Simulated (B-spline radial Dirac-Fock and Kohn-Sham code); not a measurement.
## How the binding energies of Md⁸⁰⁺ add up

System: Md⁸⁰⁺ in the configuration 1s2 2s2 2p6 3s2 3p6 3d3; nuclear rms radius 5.8921 fm (A = 258).

Input file task.json (cfg lists n, l and occupation; rrms is the nuclear radius in fm):

```json
{"items": [{
  "Z": 101,
  "q": 80,
  "cfg": [[1, 0, 2], [2, 0, 2], [2, 1, 6], [3, 0, 2], [3, 1, 6], [3, 2, 3]],
  "A": 258,
  "rrms": 5.8921,
  "do": ["binding"]
}]}
```

Run with: `python xray_run.py task.json out`

Method: Dirac-Fock energy differences between relaxed states, corrected for Breit and QED terms. Computed with a radial atomic solver. The model has no electron correlation. Energies are counted from the vacuum level.

All terms are in eV, carry their sign (relaxation lowers the binding energy) and add up to the binding energy; ⟨r⟩ is the mean radius of the orbital in the initial state.

```csv
subshell,−ε (Koopmans),relaxation,Breit,QED,binding energy,⟨r⟩ (bohr)
K,153678.6,-50.91,-668.51,-359.72,152599.5,0.012
L1,35423.8,-13.55,-87.60,-64.53,35258.1,0.048
L2,34529.2,-18.10,-142.62,-8.83,34359.6,0.039
L3,28287.5,-12.63,-68.02,-9.62,28197.2,0.050
M1,13609.3,-1.89,-21.22,-16.64,13569.6,0.122
M2,13235.2,-2.48,-34.36,-3.04,13195.4,0.114
M3,11596.8,-1.65,-16.25,-3.25,11575.7,0.131
"M4,5",10962.4,-2.22,-10.55,0.17,10949.8,0.116
```

For the deepest level, K (1s), the Breit terms make up -0.438 % of the binding energy, QED -0.236 % and orbital relaxation -0.033 %.

Spin-orbit splittings: 2p 6162.4 eV, 3p 1619.7 eV.

Going to the tabulated ground configuration of the next ion removes an electron from M4,5 (3d), computed at 10949.8 eV. NIST lists 11130 ± 150 eV as the ionisation energy of this species (theoretical), +180.23 eV from the computed value. Where a p, d or f shell is open in either ion the computed value averages over both j values and all terms, while the table refers to the lowest levels; that difference holds spin-orbit splitting (largest in heavy or highly charged ions), term energies where several electrons share open shells, and correlation, and it can reach 10 % or more.
